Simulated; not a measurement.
**Nudged elastic band run: C2H8AlNO**

Input file:

```yaml
crystal:
  periodic: [false, false, false]
  atoms:
    - { symbol: C, position_ang: [-1.423675, 0.482717, -0.000546] }
    - { symbol: "N", position_ang: [-0.271309, -0.223348, 0.558208] }
    - { symbol: C, position_ang: [0.810014, -0.733526, -0.428037] }
    - { symbol: O, position_ang: [0.433076, -0.61495, -1.752794] }
    - { symbol: Al, position_ang: [1.541271, 0.676137, 0.72331] }
    - { symbol: H, position_ang: [-1.086682, 1.280917, -0.643643] }
    - { symbol: H, position_ang: [-2.000228, 0.908575, 0.810871] }
    - { symbol: H, position_ang: [-2.063527, -0.175453, -0.57923] }
    - { symbol: H, position_ang: [-0.573218, -0.938289, 1.191648] }
    - { symbol: H, position_ang: [0.997052, -1.765279, -0.154081] }
    - { symbol: H, position_ang: [-0.139211, -1.32817, -2.00541] }
    - { symbol: H, position_ang: [2.348179, 0.197567, 2.006576] }
    - { symbol: H, position_ang: [1.44876, 2.198303, 0.288028] }
basis:
  gaussian: { orbitals: "6-31G*" }
hamiltonian:
  xc: hf
neb:
  order_check: false
  images: 9
  f_tol: 0.03
  max_iterations: 60
  initial_path: linear
  final_atoms:
    - { symbol: C, position_ang: [-1.43986847, 0.43192741, -0.01310505] }
    - { symbol: "N", position_ang: [-0.28260199, -0.28169659, 0.52537325] }
    - { symbol: C, position_ang: [0.85178597, -0.66427563, -0.45903633] }
    - { symbol: O, position_ang: [0.51841826, -0.4390242, -1.78170369] }
    - { symbol: Al, position_ang: [1.48830021, 0.66032269, 0.84028993] }
    - { symbol: H, position_ang: [-2.03474534, -0.19363444, -0.67086394] }
    - { symbol: H, position_ang: [-1.10993555, 1.29456075, -0.57118976] }
    - { symbol: H, position_ang: [-2.05962767, 0.76513651, 0.80977173] }
    - { symbol: H, position_ang: [-0.57991965, -1.06054402, 1.08078336] }
    - { symbol: H, position_ang: [1.06653794, -1.70989385, -0.27113104] }
    - { symbol: H, position_ang: [-0.01693891, -1.14566414, -2.11939067] }
    - { symbol: H, position_ang: [2.26453022, 0.09664787, 2.10795802] }
    - { symbol: H, position_ang: [1.35456698, 2.21133864, 0.53714419] }
```

Command:

```bash
$ dft run input.yaml --threads 1 --pin off --max-ram 2048MiB --backend cpu --events-out ev --progress --plain --runs-dir out
```

Output, in part (warnings, iteration lines, the closing report on the highest movable image, with atoms numbered from 0):

```
NEB end point (image 0): max|allowed force component| = 9.825e-3 eV/Å (the criterion of neb.relax_end_points is 1.000e-2)
NEB end point (image 10): max|allowed force component| = 4.935e-3 eV/Å (the criterion of neb.relax_end_points is 1.000e-2)
NEB iter   1: max|band force component| = 7.044e1 eV/Å  barrier→ = 25.4872 eV  barrier← = 25.4872 eV  Δτ_max = 0.1995 Å  (359 SCF iters)
NEB iter   2: max|band force component| = 2.065e1 eV/Å  barrier→ = 7.1038 eV  barrier← = 7.1038 eV  Δτ_max = 0.2000 Å  (275 SCF iters)
NEB iter   3: max|band force component| = 9.675e0 eV/Å  barrier→ = 3.4277 eV  barrier← = 3.4277 eV  Δτ_max = 0.2000 Å  (276 SCF iters)
NEB iter   4: max|band force component| = 2.907e0 eV/Å  barrier→ = 0.9455 eV  barrier← = 0.9455 eV  Δτ_max = 0.1989 Å  (274 SCF iters)
NEB iter   5: max|band force component| = 8.540e-1 eV/Å  barrier→ = 0.2098 eV  barrier← = 0.2098 eV  Δτ_max = 0.0971 Å  (280 SCF iters)
NEB iter   6: max|band force component| = 4.636e-1 eV/Å  barrier→ = 0.1314 eV  barrier← = 0.1314 eV  CI = image 5  Δτ_max = 0.0389 Å  (269 SCF iters)
NEB iter   7: max|band force component| = 1.621e-1 eV/Å  barrier→ = 0.1250 eV  barrier← = 0.1250 eV  CI = image 5  Δτ_max = 0.0200 Å  (269 SCF iters)
NEB iter   8: max|band force component| = 7.664e-2 eV/Å  barrier→ = 0.1234 eV  barrier← = 0.1234 eV  CI = image 5  Δτ_max = 0.0265 Å  (223 SCF iters)
NEB iter   9: max|band force component| = 5.202e-2 eV/Å  barrier→ = 0.1231 eV  barrier← = 0.1231 eV  CI = image 5  Δτ_max = 0.0312 Å  (248 SCF iters)
NEB iter  10: max|band force component| = 4.560e-2 eV/Å  barrier→ = 0.1231 eV  barrier← = 0.1231 eV  CI = image 5  Δτ_max = 0.0141 Å  (239 SCF iters)
NEB iter  11: max|band force component| = 2.502e-2 eV/Å  barrier→ = 0.1231 eV  barrier← = 0.1231 eV  CI = image 5  Δτ_max = 0.0000 Å  (537 SCF iters)
Total energy: -12287.49901115 eV, -451.5572598938 hartree
Atom 0 at    -1.478314     0.364871    -0.117815 Å, force     0.008812    -0.006650     0.002689 eV/Å
Atom 1 at    -0.315297    -0.324717     0.463943 Å, force    -0.008727     0.003707    -0.002523 eV/Å
Atom 2 at     0.947667    -0.585523    -0.415954 Å, force     0.002155    -0.005593     0.005305 eV/Å
Atom 3 at     0.753805    -0.313554    -1.754654 Å, force    -0.000556     0.001435     0.000089 eV/Å
Atom 4 at     1.355987     0.687062     1.015484 Å, force     0.004896     0.000742    -0.002293 eV/Å
Atom 5 at    -1.374417     0.447374    -1.188940 Å, force    -0.001532     0.000670    -0.002246 eV/Å
Atom 6 at    -1.579092     1.360672     0.291162 Å, force    -0.002389     0.004500     0.000212 eV/Å
Atom 7 at    -2.381568    -0.189631     0.104511 Å, force    -0.002833     0.000356     0.000371 eV/Å
Atom 8 at    -0.600430    -1.155428     0.941769 Å, force     0.004529    -0.001401     0.001044 eV/Å
Atom 9 at     1.193836    -1.628152    -0.252728 Å, force    -0.001502     0.001363    -0.001393 eV/Å
Atom 10 at     0.309225    -1.034393    -2.182975 Å, force     0.000072     0.000913    -0.002536 eV/Å
Atom 11 at     2.037444     0.093472     2.323739 Å, force    -0.001925     0.000413     0.001072 eV/Å
Atom 12 at     1.151656     2.243149     0.787357 Å, force    -0.001001    -0.000454     0.000209 eV/Å
Dipole moment:    -0.656103    -0.626515    -0.144190 e Å
```

The run converged. Another band between the same ends (9 images) ends at a top of the same energy, where a vibrational analysis finds 1 clearly imaginary mode.

Final band (atoms are numbered from 1 in the order of the input):

```json
{"image": "0", "path coordinate (Å)": "0.00", "energy (eV)": "0.000", "dihedral H8–C1–N2–Al5 (°)": "144"}
{"image": "1", "path coordinate (Å)": "0.37", "energy (eV)": "0.010", "dihedral H8–C1–N2–Al5 (°)": "156"}
{"image": "2", "path coordinate (Å)": "0.74", "energy (eV)": "0.040", "dihedral H8–C1–N2–Al5 (°)": "169"}
{"image": "3", "path coordinate (Å)": "1.11", "energy (eV)": "0.078", "dihedral H8–C1–N2–Al5 (°)": "-178"}
{"image": "4", "path coordinate (Å)": "1.49", "energy (eV)": "0.110", "dihedral H8–C1–N2–Al5 (°)": "-165"}
{"image": "5", "path coordinate (Å)": "1.86", "energy (eV)": "0.123", "dihedral H8–C1–N2–Al5 (°)": "-152"}
{"image": "6", "path coordinate (Å)": "2.20", "energy (eV)": "0.111", "dihedral H8–C1–N2–Al5 (°)": "-140"}
{"image": "7", "path coordinate (Å)": "2.54", "energy (eV)": "0.080", "dihedral H8–C1–N2–Al5 (°)": "-129"}
{"image": "8", "path coordinate (Å)": "2.88", "energy (eV)": "0.041", "dihedral H8–C1–N2–Al5 (°)": "-117"}
{"image": "9", "path coordinate (Å)": "3.22", "energy (eV)": "0.011", "dihedral H8–C1–N2–Al5 (°)": "-106"}
{"image": "10", "path coordinate (Å)": "3.56", "energy (eV)": "0.000", "dihedral H8–C1–N2–Al5 (°)": "-95"}
```

Run time: 3.8 min on 1 thread of Arm Neoverse V2 (shared host), peak memory 0.18 GiB.
